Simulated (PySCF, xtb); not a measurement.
C3H12Si3, SMILES [SiH2]([SiH3])[SiH]1CCC1.

xtb 6.7.1 with GFN2-xTB at its own geometry gives an orbital gap of 3.71 eV and a dipole moment of 0.58 D.

The structure is a stationary point at PBE0-D3(BJ)/def2-SVP. The structure was generated by enumeration, and PubChem lists no compound with its InChIKey, so it may never have been made. The values are those of a single conformer.

**Question.** What does PBE/def2-TZVP in PySCF give? (An estimate is asked for; the answer gives what the named calculation found.)

**Answer.** gap 5.35 eV (levels -6.34 and -0.99 eV), dipole 0.83 D.
